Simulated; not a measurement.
Consider the cleavage of the Ge–Ga bond: `[F][Ga]([Cl])[GeH3]` + `BNC` → `B[N](C)[GeH3]` + `[F][GaH][Cl]`.

Computed with an electronic-structure code on PBE0-D4/def2-TZVP structures; ΔE is electronic, products minus reactants. CCSD(T)/CBS is the MP2 limit (def2-TZVPP, def2-QZVPP) plus CCSD(T) − MP2 in def2-TZVPP, frozen cores. DFT in def2-TZVPP. For Ga, Ge outer-core shells are correlated without core-valence functions, which leaves a few kJ/mol of doubt a bond. Scalar relativity is left out up to krypton.

`[F][Ga]([Cl])[GeH3]`:

Cartesian coordinates in Å:
```
F -2.476 0.876 -0.504
Ga -1.256 -0.279 -0.004
Cl -2.117 -2.140 0.599
Ge 1.099 0.291 -0.023
H 1.935 -0.977 0.179
H 1.369 1.281 1.117
H 1.447 0.947 -1.365
```

`BNC`:

Cartesian coordinates in Å:
```
B 0.433 -1.170 -0.652
N 0.521 0.010 0.062
C -0.571 0.869 0.458
H -0.646 -1.559 -1.000
H 1.439 -1.770 -0.902
H 1.428 0.340 0.356
H -1.506 0.439 0.102
H -0.630 0.969 1.546
H -0.469 1.872 0.031
```

`B[N](C)[GeH3]`:

Z-matrix (Å, degrees):
```
C
N 1 1.453
H 1 1.091 2 109.7
H 1 1.095 2 111.4 3 -119.9
H 1 1.095 2 111.4 3 119.9
Ge 2 1.861 1 115.4 3 179.9
B 2 1.389 1 122.7 3 -0.1
H 6 1.540 2 108.0 1 -58.7
H 6 1.540 2 108.0 1 58.9
H 6 1.529 2 108.2 1 -179.9
H 7 1.199 2 119.5 1 -180.0
H 7 1.201 2 119.2 1 0.0
```

`[F][GaH][Cl]`:

Z-matrix (Å, degrees):
```
Ga
F 1 1.744
Cl 1 2.122 2 113.4
H 1 1.541 2 120.8 3 180.0
```

CCSD(T)/CBS gives +0.52 eV.

Problem. Another level gave +0.59 eV. Which?
A. PBE0/def2-TZVPP
B. SCS-MP2/def2-TZVPP
C. r2SCAN-D4/def2-TZVPP
D. PBE-QIDH/def2-TZVPP

Solution. C. r2SCAN-D4 0.59, PBE-QIDH 0.54, PBE0 0.67, SCS-MP2/def2-TZVPP 0.41 eV.

Largest T1 diagnostic among the species: 0.013.

From PBE to PBE0 (25 % exact exchange), in def2-TZVPP and without D4, ΔE moves by −0.04 eV. Leaving LDA and LC-ωPBE aside and taking each functional with its dispersion term where it has one, the values, not all of them listed here, spread over 0.20 eV, from B97M-V to PBE-D4. LDA lies −0.08 eV from PBE without D4.

CCSD(T)/CBS has its own doubt, a few kJ/mol and more with outer-core shells, so smaller differences from it don't rank the levels.

Wall times of runs on species here (4 to 12 atoms): PBE-D4/def2-TZVPP single point (4 runs), 0.9 to 3.6 s each on 2 to 4 threads; r2SCAN-D4/def2-TZVPP single point (4 runs), 1.5 to 8 s each on 2 to 4 threads; B97M-V/def2-TZVPP single point (4 runs), 2.5 to 12 s each on 2 to 4 threads; PBE0-D4/def2-TZVP vibrational analysis (4 runs), 28 s to 2.8 min each on 2 to 4 threads, plus one NVIDIA H100 GPU for one of the runs. They ran on AMD EPYC 7R13 or Arm Neoverse V2 (where recorded). Some hosts and some GPUs were shared, so the times are rough. The program was a development build.
